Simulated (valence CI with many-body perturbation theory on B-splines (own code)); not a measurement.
## Ds XCVIII: calculated level list

Calculated by configuration interaction combined with many-body perturbation theory (CI+MBPT): three valence electrons over a frozen Dirac-Fock core [Ne], radial functions for each j: 11 s, 11 p, 10 d, 8 f, 5 g, 2 h, with the one-electron correlation potential Σ1, the two-electron term Σ2, the three-electron term Σ3, Breit, model QED; selected CI, second order for the rest, scaled by the run's own slope (own B-spline code, finite nucleus).

The last digits are not significant, and no measured levels were compared; by estimate large intervals hold to a few tenths of a per cent, small ones and those within an open d or f shell to about a per cent.

Levels 136 to 174 of 174, with energies above the lowest level, (3s^2 3p1/2) J=1/2. "Leading %" is the weight of the configuration and term that name the level; weights of strongly mixed levels are sums over their largest components and can fall short. In the jj column 3d3/2^4 stands for four electrons in 3d with j = 3/2. Lifetimes count E1, E2, E3, M1 and M2 decay at the calculated energies, and are blank where another channel may lead or the interval is too uncertain; long ones can be off by a factor of two.

```tsv
No.	Configuration	Term	J	E (× 10³ cm⁻¹)	Leading %	Second component	Lifetime	Leading jj
136	3s 3p 4p	2D	3/2	81803	44	26 % 3s 3p 4p 2P	6.30 fs	3s 3p1/2 4p3/2 (100 %)
137	3s 3p 4p	2P	1/2	81821	45	21 % 3s 3p 4p 2S	5.38 fs	3s 3p1/2 4p3/2 (100 %)
138	3s2 4d	2D	5/2	82267	93		1.63 fs	3s^2 4d5/2 (93 %)
139	3s 3p 4d	4F°	3/2	82663	53	16 % 3s 3p 4d 2D°	3.51 fs	3s 3p1/2 4d3/2 (100 %)
140	3s2 4f	2F°	5/2	82809	41	20 % 3s 3p 4d 4F°	1.44 fs	3s 3p1/2 4d3/2 (59 %)
141	3s 3p 4d	2D°	3/2	82906	29	22 % 3s 3p 4d 4F°	2.05 fs	3s 3p1/2 4d3/2 (100 %)
142	3s 3p 4d	4D°	1/2	82922	51	43 % 3s 3p 4d 2P°	1.68 fs	3s 3p1/2 4d3/2 (100 %)
143	3s2 4f	2F°	5/2	82973	58	14 % 3s 3p 4d 4F°	1.10 fs	3s^2 4f5/2 (58 %)
144	3s2 4f	2F°	7/2	83652	99		746 as	3s^2 4f7/2 (99 %)
145	3d3	4F	5/2	83934	76	21 % 3d3 2D	5.55 fs	3d3/2^2 3d5/2 (100 %)
146	3d3	2H	9/2	84020	51	40 % 3d3 2G	5.82 fs	3d3/2^2 3d5/2 (100 %)
147	3d3	4P	3/2	84020	38	35 % 3d3 4F	5.49 fs	3d3/2^2 3d5/2 (100 %)
148	3d3	2G	7/2	84056	51	27 % 3d3 2F	5.68 fs	3d3/2^2 3d5/2 (100 %)
149	3d3	4P	1/2	84097	54	46 % 3d3 2P	5.44 fs	3d3/2^2 3d5/2 (100 %)
150	3p2 4p	2P°	3/2	84397	22	13 % 3p2 4p 4D°	3.13 fs	3p1/2^2 4p3/2 (68 %)
151	3s 3p 4d	4D°	5/2	84414	27	23 % 3s 3p 4d 2F°	1.54 fs	3s 3p1/2 4d5/2 (100 %)
152	3d3	2D	5/2	84461	55	25 % 3d3 2F	5.50 fs	3d3/2^2 3d5/2 (100 %)
153	3s 3p 4d	2F°	7/2	84637	43	34 % 3s 3p 4d 4F°	1.53 fs	3s 3p1/2 4d5/2 (99 %)
154	3s 3p 4d	2F°	5/2	84649	33	30 % 3s 3p 4d 2D°	1.54 fs	3s 3p1/2 4d5/2 (100 %)
155	3s 3p 4d	2D°	3/2	84778	20	19 % 3s 3p 4d 2P°	2.05 fs	3s 3p1/2 4d5/2 (68 %)
156	3p 3d2	4G°	11/2	84850	76	24 % 3p 3d2 2H°	9.08 fs	3p3/2 3d5/2^2 (100 %)
157	3p 3d2	2D°	5/2	85024	52	20 % 3p 3d2 4P°	8.56 fs	3p3/2 3d5/2^2 (100 %)
158	3s 3p 4f	4G	5/2	85041	60	14 % 3s 3p 4f 4F	697 as	3s 3p1/2 4f5/2 (100 %)
159	3p 3d2	2F°	7/2	85047	51	41 % 3p 3d2 4D°	8.75 fs	3p3/2 3d5/2^2 (100 %)
160	3p 3d2	4F°	9/2	85086	54	40 % 3p 3d2 2G°	8.61 fs	3p3/2 3d5/2^2 (100 %)
161	3s 3p 4f	2G	7/2	85254	38	35 % 3s 3p 4f 4G	697 as	3s 3p1/2 4f5/2 (99 %)
162	3s 3p 4f	4F	3/2	85286	41	38 % 3s 3p 4f 2D	772 as	3s 3p1/2 4f5/2 (89 %)
163	3p 3d2	2P°	1/2	85295	63	23 % 3p 3d2 2S°	8.30 fs	3p3/2 3d5/2^2 (100 %)
164	3s 3p 4f	2D	5/2	85317	28	28 % 3s 3p 4f 2F	696 as	3s 3p1/2 4f5/2 (100 %)
165	3p 3d2	2F°	7/2	85475	50	32 % 3p 3d2 4D°	8.31 fs	3p3/2 3d5/2^2 (100 %)
166	3p 3d2	2D°	5/2	85528	59	15 % 3p 3d2 2F°	8.16 fs	3p3/2 3d5/2^2 (100 %)
167	3p 3d2	2P°	3/2	85536	65	11 % 3p 3d2 2D°	8.47 fs	3p3/2 3d5/2^2 (100 %)
168	3p2 4d	2D	3/2	85659	39	28 % 3p2 4d 4F	3.35 fs	3p1/2^2 4d3/2 (88 %)
169	3p 3d2	2P°	3/2	85699	49	29 % 3p 3d2 2D°	8.24 fs	3p3/2 3d5/2^2 (99 %)
170	3s 3p 4f	4D	7/2	85829	34	27 % 3s 3p 4f 4F	745 as	3s 3p1/2 4f7/2 (100 %)
171	3s 3p 4f	2G	9/2	86041	43	31 % 3s 3p 4f 4G	744 as	3s 3p1/2 4f7/2 (100 %)
172	3s 3p 4f	2G	7/2	86083	39	29 % 3s 3p 4f 2F	747 as	3s 3p1/2 4f7/2 (100 %)
173	3s 3p 4f	2D	5/2	86085	43	28 % 3s 3p 4f 2F	750 as	3s 3p1/2 4f7/2 (99 %)
174	3p2 4d	2D	5/2	87379	38	17 % 3p2 4d 2F	1.53 fs	3p1/2^2 4d5/2 (99 %)
```

A run of the calculation behind this took 82 s (wall time) on one thread of Arm Neoverse V1. The host was shared, so the time is rough.
